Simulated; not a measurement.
Reactions of `[NH2][Al]([OH])[SiH3]`.

Computed with an electronic-structure code on PBE0-D4/def2-TZVP structures; ΔE is electronic, products minus reactants. CBS: MP2 limit from def2 TZ/QZ plus the TZ coupled-cluster correction, frozen cores. This one scheme is used for every species. Functionals use def2-TZVPP. def2 core potentials past Kr. For Br, Ge, In outer-core shells are correlated without core-valence functions, which leaves a few kJ/mol of doubt a bond. Scalar relativity is left out up to krypton. One conformer a species, not always the lowest.

```csv
reaction,CCSD(T)/CBS(def2) (kJ/mol)
`[NH2][Al]([OH])[SiH3]` + CH₃SH → `C[S][Al]([OH])[SiH3]` + NH₃,?
`[NH2][Al]([OH])[SiH3]` + `[OH][In]([Cl])[Cl]` → `[SiH3][O][In]([Cl])[Cl]` + `[NH2][AlH][OH]`,-92
`[NH2][Al]([OH])[SiH3]` + `O=C[SiH](O)Cl` → `O[SiH]([SiH3])Cl` + `[NH2][Al]([OH])[CH]=O`,?
`[NH2][Al]([OH])[SiH3]` + `[OH][GeH]1[CH2][O]1` → `[OH][AlH][SiH3]` + `[NH2][Ge]1([OH])[CH2][O]1`,80
`[NH2][Al]([OH])[SiH3]` + `C=N` → `C=[N][Al]([NH2])[OH]` + SiH₄,-49
`[NH2][Al]([OH])[SiH3]` + `CN[SiH2]C=O` → `C[NH][Al]([NH2])[OH]` + `O=C[SiH2][SiH3]`,-20
`[NH2][Al]([OH])[SiH3]` + `N[SiH](O)F` → `O[SiH](F)N[SiH3]` + `[NH2][AlH][OH]`,?
`[NH2][Al]([OH])[SiH3]` + `C=N` → `C=[N][Al]([OH])[SiH3]` + NH₃,20
`[NH2][Al]([OH])[SiH3]` + `O[SiH](O)Br` → `O[SiH](Br)O[SiH3]` + `[NH2][AlH][OH]`,-97
`[NH2][Al]([OH])[SiH3]` + `O=CCOCF` → `O=[CH][Al]([OH])[SiH3]` + `NCOCF`,147
```

Fill in the missing values. (Estimate.)

Computed: `[NH2][Al]([OH])[SiH3]` + CH₃SH → `C[S][Al]([OH])[SiH3]` + NH₃: -19.5 kJ/mol; `[NH2][Al]([OH])[SiH3]` + `O=C[SiH](O)Cl` → `O[SiH]([SiH3])Cl` + `[NH2][Al]([OH])[CH]=O`: +16.5 kJ/mol; `[NH2][Al]([OH])[SiH3]` + `N[SiH](O)F` → `O[SiH](F)N[SiH3]` + `[NH2][AlH][OH]`: -44.3 kJ/mol.

Largest T1 diagnostic: 0.016, for `O=C[SiH2][SiH3]`.

Wall-clock times of runs on species here (4 to 12 atoms): PBE0-D4/def2-TZVPP single point (27 runs), 0.35 to 6 s each; PBE0-D4/def2-TZVP vibrational analysis (19 runs), 7.5 s to 3.2 min each. They ran on 2 to 4 threads of various AMD EPYC, Arm Neoverse and Intel Xeon processors (where recorded). Some hosts were shared with other jobs. The program was a development build.
